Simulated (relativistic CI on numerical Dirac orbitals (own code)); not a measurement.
Calculated at this level of theory: Dirac-Coulomb-Breit CI, KLI orbitals optimised for each configuration, model QED (radiative potential, 1s self-energy scaled to tabulated hydrogen-like ionisation energies up to Z = 110 and extrapolated), unscaled Slater integrals (own radial code, finite nucleus).

The strongest absorption lines from the ground level of an ion, among the configurations computed and to levels below about 20500 eV (vacuum wavelength in Å, gf): 0.8043 (0.023), 0.8435 (0.073), 1.0511 (0.037), 1.1980 (0.28), 1.4142 (4.3e-05), 2.7166 (0.00031), 3.1789 (1.3), 41.541 (0.032).

**Question.** Which ion is it?
A. Mc CIV
B. Es LXXXVIII
C. Mc CVI
D. Mc CII

**Answer.** A. Mc CIV has 12 electrons and the ground level 3s² ¹S0; the strongest line goes to 3s3p ¹P°1. The pattern of lines fixes the number of electrons, and along that sequence the line energies rise steadily with the charge (about as its square where n changes within one kind of shell, about linearly where n is kept but much faster in heavy ions where fine structure, which grows about as Z⁴, sets the gap, and irregularly where shells cross), which fixes Z. Configurations outside the model, such as inner-shell arrays, can give stronger lines. At this charge energies of transitions that change n are usually good to better than 1 %, and those within a shell (Δn = 0) to a few per cent.

LS names give the leading component of a level, which can be under half, so a name can repeat, a term be missing and a line seem to break the LS rules.

Cost: the run behind this needed 0.84 s (wall time) on one thread (processor not recorded).
